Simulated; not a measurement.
Results of a calculation; reference values are marked as such.
Po+, 83 electrons, occupied as [Hg] 6p3 (the NIST ground configuration). Level of theory: Dirac Kohn-Sham, BLYP, spin-unpolarised, spherical densities, point nucleus; open shells are shared between the two j in proportion to 2j + 1; speed of light set to 205.554 atomic units (1.5 times the physical value, a model run) (a radial shooting solver on a logarithmic mesh with Libxc functionals). Some entries of the table are withheld. Estimate them.

orbital,occ.,eigenvalue (hartree),<r> (bohr),<1/r> (bohr^-1)
1s1/2,2,-3197.285,0.01698,91.36
2s1/2,2,-556.1145,0.07101,22.01
2p1/2,2,-535.5144,(1),(2)
2p3/2,4,-501.1924,(3),(4)
3s1/2,2,-134.7545,0.1807,8.376
3p1/2,2,-125.1077,0.1714,8.317
3p3/2,4,-117.4712,0.1782,7.809
3d3/2,4,-100.3714,0.1549,7.733
3d5/2,6,-98.49123,0.1571,7.597
4s1/2,2,-31.19125,(5),3.655
4p1/2,2,-26.93605,0.3962,3.562
4p3/2,4,-25.05965,0.4106,3.383
4d3/2,4,-17.58176,0.4130,3.204
4d5/2,6,-17.17146,0.4178,3.156
4f5/2,6,-7.18444,0.4226,2.851
4f7/2,8,-7.08301,0.4252,2.832
5s1/2,2,-5.80873,0.8633,1.573
5p1/2,2,-4.32273,0.9178,1.464
5p3/2,4,-3.95117,0.9540,1.396
5d3/2,4,-1.64721,1.153,1.139
5d5/2,6,-1.59036,1.169,1.120
6s1/2,2,-0.81695,2.161,0.5917
6p1/2,1,-0.49918,2.582,0.4910
6p3/2,2,-0.46055,2.708,0.4661

Answer. 
(1) 2p1/2 <r> (bohr): 0.05924
(2) 2p1/2 <1/r> (bohr^-1): 22.01
(3) 2p3/2 <r> (bohr): 0.06308
(4) 2p3/2 <1/r> (bohr^-1): 20.08
(5) 4s1/2 <r> (bohr): 0.3949

The calculation behind this took 0.21 s on one thread (processor not recorded).
